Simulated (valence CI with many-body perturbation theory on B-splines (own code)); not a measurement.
The numbers below are computed, except where a source is named.
**Mt XCVI: what the settings do**

Level of theory: relativistic CI+MBPT: four valence electrons over a frozen Dirac-Fock core [Ne], radial functions for each j: 6 s, 6 p, 5 d, 3 f, 1 g, with the one-electron correlation potential Σ1, the two-electron term Σ2, the three-electron term Σ3, Breit, model QED; selected CI, second order for the rest, scaled by the run's own slope (own B-spline code, finite nucleus).

The last digits are not significant, and no measured levels were compared; by estimate large intervals hold to a few tenths of a per cent, small ones and those within an open d or f shell to about a per cent.

The reference run has the lowest level (3s^2 3p1/2^2) J=0 and an ionisation energy of 17916.2 eV. Its largest variational space holds 9999 state functions.

Levels are named by their leading jj configuration (3d3/2^4 stands for four electrons in 3d with j = 3/2), which in mixed levels can hold well under half, so a name can repeat and another be missing.

Changed runs:
A. factor on the speed of light 1 → 10; QED terms on → off
B. highest l in the core sums 6 → 5
C. size limit of the variational space 10000 → 3000; second order for the rest on → off; lowest core n in screening and Σ2 1 → 2
D. Davidson tolerance 2e-05 → 0.03 (bad on purpose)

Excitation energies of the reference run in eV, and shifts in cm⁻¹:

```tsv
Level	Reference	A	B	C	D
(3s^2 3p1/2 3p3/2) J=1	2552.9	-20524600	+10	+174	0
(3s^2 3p1/2 3p3/2) J=2	2565.6	-20565555	+10	+589	0
(3s 3p1/2^2 3p3/2) J=2	2875.5	-21772839	-8.9	+818	0
(3s 3p1/2^2 3p3/2) J=1	2909.0		-40	+549	0
(3s^2 3p1/2 3d3/2) J=2	2913.2		-112	+850	+0.1
(3s^2 3p1/2 3d3/2) J=1	3004.9		-81	+550	0
(3s 3p1/2^2 3d3/2) J=1	3244.8		-131	+323	0
(3s 3p1/2^2 3d3/2) J=2	3258.2		-131	+897	+0.1
(3s^2 3p1/2 3d5/2) J=2	3428.7		-83	+845	+0.1
(3s^2 3p1/2 3d5/2) J=3	3433.4		-83	+465	0
(3s 3p1/2^2 3d5/2) J=3	3752.6		-98	+520	0
(3s 3p1/2^2 3d5/2) J=2	3778.1		-98	+1074	+0.1
Ionisation energy (eV)	17916.2	-3153.3	+0.0039	+0.0014	0
```

A blank means that the level has no clear partner in that run.

Cost: 5 timed runs behind this needed 6.3 to 10 s of wall time each (median 9.7 s), on one thread of Arm Neoverse V2. The hosts were shared with other jobs.
